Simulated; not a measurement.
Cu(IMe)F (C₅H₈CuFN₂), relaxed as a singlet with RKS PBE-D4/def2-SVP, starting from the GFN2-xTB geometry. Force threshold 0.02 eV/Å.

Start:

| atom | x (Å) | y (Å) | z (Å) |
| --- | --- | --- | --- |
| Cu1 | -2.357 | 0.544 | 0.001 |
| C2 | -0.506 | 0.117 | 0.007 |
| N3 | 0.061 | -1.083 | -0.260 |
| C4 | -0.652 | -2.284 | -0.592 |
| C5 | 1.423 | -1.002 | -0.173 |
| C6 | 1.721 | 0.277 | 0.157 |
| N7 | 0.533 | 0.946 | 0.263 |
| C8 | 0.423 | 2.337 | 0.601 |
| H9 | -0.390 | -2.617 | -1.598 |
| H10 | -0.409 | -3.077 | 0.118 |
| H11 | -1.720 | -2.075 | -0.549 |
| H12 | 2.061 | -1.843 | -0.348 |
| H13 | 2.665 | 0.754 | 0.321 |
| H14 | -0.633 | 2.604 | 0.631 |
| H15 | 0.870 | 2.526 | 1.579 |
| H16 | 0.929 | 2.951 | -0.145 |
| F17 | -4.019 | 0.927 | -0.013 |

```tsv
step	energy (eV)	largest force component (eV/Å)	SCF passes
1	-55620.2649	2.132	22
2	-55620.4054	1.149	23
3	-55620.4389	0.146	23
4	-55620.4394	0.019	24
```

Force components are those of the run's own axes.

End:

```xyz
17

Cu   -2.3104    0.5333    0.0085
C    -0.5077    0.1172    0.0038
N     0.0809   -1.0957   -0.2621
C    -0.6741   -2.2898   -0.5998
C     1.4630   -1.0210   -0.1715
C     1.7639    0.2748    0.1620
N     0.5554    0.9481    0.2637
C     0.4039    2.3532    0.5995
H    -0.4251   -2.6392   -1.6221
H    -0.4688   -3.1034    0.1246
H    -1.7482   -2.0239   -0.5573
H     2.1149   -1.8822   -0.3477
H     2.7288    0.7620    0.3332
H    -0.6809    2.5750    0.6083
H     0.8296    2.5677    1.6003
H     0.9020    2.9953   -0.1547
F    -4.0273    0.9285    0.0114
```

By distances, no bond broke or formed. The bond that changes most is Cu1–F17, from 1.71 to 1.76 Å (atoms count from 1).

No frequencies were taken in this run, so the end may be a saddle point.

It took 14 s on 4 threads of Intel Xeon Platinum 8259CL on a shared host.
